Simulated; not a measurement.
```yaml
crystal:
  periodic: [false, false, false]
  atoms:
    - {symbol: Si, position_ang: [0.378204, 1.003425, 0.383729]}
    - {symbol: Si, position_ang: [-0.824342, 2.449694, -0.935968]}
    - {symbol: Si, position_ang: [1.929076, -0.954463, 1.043319]}
    - {symbol: Si, position_ang: [-1.276569, 0.221868, -1.251870]}
    - {symbol: Si, position_ang: [0.000778, -1.538175, -0.074041]}
    - {symbol: Si, position_ang: [1.507740, 0.925579, 2.380927]}
    - {symbol: Ge, position_ang: [-1.714897, -2.107918, -1.546096]}
basis:
  gaussian: {orbitals: def2-TZVPD, initial_orbitals: start.molden}
total_charge: -1
magnetization: {spin_polarized: true, initial_magnetization: 1}
hamiltonian: {xc: {name: CAM-B3LYP}, dispersion: d4}
scf: {omitted_lower_state_checks: [starts]}
output: {orbitals: {seedname: orbitals}}
```

The file start.molden holds the orbitals of an earlier run on this structure, at another level or in another basis.

```sh
$ dft run in.yaml --threads 4 --pin off --events-out ev --progress --plain --max-ram 4787MiB
```

Q: Does this run fit into the memory that it is given?

A: No. It has 312 basis functions, and the program plans for 6 GiB where 5 GiB are given.

The CAM-B3LYP-D4/def2-TZVPD single point behind this (7 atoms in its input) lasted 7 s of wall time on 4 threads of Intel Xeon Platinum 8175M. The host was shared, so the time is rough. The program was a development build.
